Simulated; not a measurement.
Calculated with an electronic-structure code (gas phase, PBE0-D4/def2-TZVP geometries, no zero-point term in ΔE). CCSD(T)/CBS adds triple-zeta CCSD(T) − MP2 to the extrapolated MP2 energy (def2 sets, frozen cores). This one scheme is used for every species. DFT in def2-TZVPP. B3LYP here is the variant with VWN-RPA as its local correlation; programs differ in this. One conformer a species, not always the lowest.

`CO[SiH](F)Cl` + `S[SiH2]Cl` → `F[SiH](Cl)S[SiH2]Cl` + CH₃OH  (ligand exchange at the Si–O bond)

```
              species  B3LYP-D4 energy (Eh)
       `CO[SiH](F)Cl`            -965.60289
          `S[SiH2]Cl`           -1149.86568
`F[SiH](Cl)S[SiH2]Cl`           -1999.66598
                CH₃OH            -115.78095
```

Q: Work out ΔE.

A: ΔE = (-1999.66598) + (-115.78095) − (-965.60289) − (-1149.86568) = 0.02164 Eh = +56.8 kJ/mol. CCSD(T)/CBS gives +56.9 kJ/mol.

Largest T1 diagnostic among the species: 0.011.

The D4 term adds −10.7 kJ/mol with B3LYP and −6.1 kJ/mol with PBE0; it sums over pairs of atoms, weighted by their polarisabilities, and B3LYP, whose exchange is more repulsive, gets the larger term. In def2-TZVPP, CCSD(T) changes the Hartree–Fock value by −18.9 kJ/mol (the triples alone add −3.9 kJ/mol) and MP2 changes it by −23.5 kJ/mol. From PBE to PBE0 (25 % exact exchange), in def2-TZVPP and without D4, ΔE moves by +3.1 kJ/mol.

Wall-clock times of runs on species here (6 to 9 atoms): PBE0-D4/def2-TZVPP single point (4 runs), 1.2 to 4.9 s each on 2 to 4 threads, plus one NVIDIA H100 GPU for one of the runs; PBE0-D4/def2-TZVP vibrational analysis (3 runs), 29 to 58 s each on 2 to 4 threads. They ran on AMD EPYC 7R13 or Intel Xeon 6975P-C (where recorded). Some hosts and some GPUs were shared, so the times are rough. The program was a development build.
